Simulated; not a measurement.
Results of a calculation; reference values are marked as such.
The einsteinium ion Es2+ inside a hard spherical wall (all orbitals vanish at R), configuration held at [Rn] 5f11 and not refilled when levels cross. Level of theory: scalar-relativistic Kohn-Sham, LDA (Slater exchange, VWN5 correlation), spin-unpolarised, spherical densities, finite nucleus; Fermi nuclear charge, rms radius 5.85 fm (estimated from 0.836 A^(1/3) + 0.57 fm) (a radial shooting solver on a logarithmic mesh with Libxc functionals). Eigenvalues in eV, with the zero of energy where the potential of the charges vanishes at infinity; a dash marks a level that is unbound or too diffuse for the functional's potential to be trusted. A positive occupied level is held by the wall or, in an anion where self-interaction has pushed it up, behind a barrier. The pressure on the wall is -dE/dV.

R (bohr)  E (hartree)  kinetic (hartree)    e(5d)    e(6s)    e(6p)    e(5f)  e(7s, empty)  e(6d, empty)  pressure (GPa)
free      -33777.6116          41031.056  -146.10  -72.908  -39.387  -19.305       -15.656       -13.304               0
20        -33777.6116          41031.056  -146.10  -72.908  -39.387  -19.305       -15.656       -13.304        < 0.0001
15        -33777.6116          41031.056  -146.10  -72.908  -39.387  -19.305       -15.656       -13.304        < 0.0001
12        -33777.6116          41031.056  -146.10  -72.908  -39.387  -19.305       -15.656       -13.304        < 0.0001
7         -33777.6116          41031.057  -146.10  -72.903  -39.383  -19.299       -15.560       -13.257         0.00724
6         -33777.6110          41031.062  -146.07  -72.877  -39.360  -19.270       -15.233       -13.106          0.0879
4         -33777.5489          41031.586  -144.69  -71.768  -38.321  -18.010        -8.583       -10.005            22.3
2         -33766.3036          41086.700  -99.418  -29.312   16.315   26.846        159.80        74.604           19200

Cost: 8 timed runs behind this needed 0.14 to 0.19 s of wall time each (median 0.18 s), on one thread (processor not recorded).
